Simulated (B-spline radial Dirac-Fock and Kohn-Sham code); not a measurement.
**What relativity does to the binding energies of Po⁵²⁺**

System: Po⁵²⁺, configuration 1s2 2s2 2p6 3s2 3p6 3d10 4s2 4p2.

Both columns are ΔSCF binding energies of the configuration average from a radial finite-basis atomic code: non-relativistic Hartree-Fock with a point nucleus, and Dirac-Fock with a finite nucleus and the Coulomb interaction alone, averaged over the two j levels with weights 2j+1.

```
shell  Hartree-Fock (eV)  Dirac-Fock (eV)  shift (eV)  shift (%)
   1s            86491.1          96563.4   +10072.26     +11.65
   2s            17125.4          19891.1    +2765.72     +16.15
   2p            16595.8          17560.4     +964.62      +5.81
   3s             6165.4           6914.6     +749.21     +12.15
   3p             5918.6           6223.0     +304.39      +5.14
   3d             5477.0           5482.9       +5.90      +0.11
   4s             3057.2           3326.5     +269.30      +8.81
   4p             2956.1           3074.1     +117.99      +3.99
```

Relativity binds 1s, 2s, 2p, 3s, 3p, 3d, 4s, 4p more strongly, among those listed most of all 2s in relative terms.

Values without a named source are computed, but for edge energies of neutral atoms, which are taken from tables.
